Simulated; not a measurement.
`N[SiH]([AsH2])C=O` + `NC[SiH3]` → `NC([SiH3])[AsH2]` + `N[SiH2]C=O`  (formal exchange of groups at the As–Si bond)

Calculated with an electronic-structure code (gas phase, PBE0-D4/def2-TZVP geometries, no zero-point term in ΔE). CBS: MP2 limit from def2 TZ/QZ plus the TZ coupled-cluster correction, frozen cores. DFT in def2-TZVPP. B3LYP here is the variant with VWN-RPA as its local correlation; programs differ in this. For As outer-core shells are correlated without core-valence functions, which leaves a few kJ/mol of doubt a bond. Scalar relativity is left out up to krypton. Each species was taken in one conformer, which may not be the lowest.

(1) Is it downhill or uphill in electronic energy at CCSD(T)/CBS, and by how much? (An estimate is asked.)

(2) What do these levels give: PBE0-D4, B3LYP-D4, PBE0, B3LYP, HF/def2-TZVPP, CCSD/def2-TZVPP? (An estimate is asked.)

Largest T1 diagnostic among the species: 0.014.

Results:

(1) Computed: Uphill: ΔE = +57.3 kJ/mol.

(2) The calculation gave: PBE0-D4 65.6, B3LYP-D4 60.5, PBE0 67.2, B3LYP 64.3, HF/def2-TZVPP 60.0, CCSD/def2-TZVPP 55.6 kJ/mol.

The D4 term adds −3.8 kJ/mol with B3LYP and −1.6 kJ/mol with PBE0; it sums over pairs of atoms, weighted by their polarisabilities, and B3LYP, whose exchange is more repulsive, gets the larger term. In def2-TZVPP, CCSD(T) changes the Hartree–Fock value by −5.1 kJ/mol (the triples alone add −0.7 kJ/mol) and MP2 changes it by −6.4 kJ/mol.

Wall times of runs on species here (9 to 12 atoms): PBE0-D4/def2-TZVPP single point (4 runs), 1.9 to 4.3 s each; B3LYP-D4/def2-TZVPP single point (4 runs), 3.2 to 7.5 s each; PBE0-D4/def2-TZVP vibrational analysis (3 runs), 81 s to 3.8 min each; CCSD(T)/def2-TZVPP single point (4 runs), 38 s to 5.9 min each. They ran on 2 to 4 threads of Arm Neoverse V1 or Arm Neoverse V2 (where recorded). Some hosts were shared with other jobs. The program was a development build.
